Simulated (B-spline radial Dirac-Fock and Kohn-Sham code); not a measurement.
## Scattering functions of Db⁹⁷⁺

System: Db⁹⁷⁺ in the configuration [He] 2s2 2p4 (predicted ground configuration).

Level of theory: Dirac-Fock densities; an atomic code on a B-spline grid. f₀ is the Fourier transform of the spherical electron density, S the Waller-Hartree incoherent function, and s = sin θ/λ. The electron scattering factor follows from the Mott-Bethe formula f_e = 0.023934 Å⁻¹·(Z − f₀)/s².

```csv
s (Å⁻¹),f₀,S,f_e (Å)
0,8.000,0.000,–
0.05,8.000,0.000,928.642
0.1,7.999,0.001,232.162
0.15,7.998,0.003,103.185
0.2,7.996,0.006,58.042
0.25,7.993,0.009,37.148
0.3,7.990,0.012,25.798
0.35,7.987,0.017,18.954
0.4,7.983,0.022,14.513
0.45,7.979,0.028,11.467
0.5,7.974,0.035,9.289
0.6,7.962,0.050,6.451
0.7,7.948,0.068,4.740
0.8,7.933,0.088,3.630
0.9,7.915,0.111,2.869
1,7.895,0.137,2.324
1.1,7.873,0.165,1.921
1.2,7.849,0.196,1.615
1.4,7.796,0.265,1.187
1.6,7.735,0.343,0.909
1.8,7.667,0.430,0.719
2,7.592,0.525,0.583
2.5,7.377,0.796,0.374
3,7.126,1.105,0.260
3.5,6.846,1.442,0.192
4,6.544,1.798,0.147
5,5.900,2.528,0.095
6,5.244,3.232,0.066
```

f₀ starts at the number of electrons, 8. The sum of ⟨r²⟩ over the electrons is 0.01439 bohr². For an ion f_e diverges as s goes to zero, because of the net charge.

Values without a named source are computed, but for edge energies of neutral atoms, which are taken from tables.
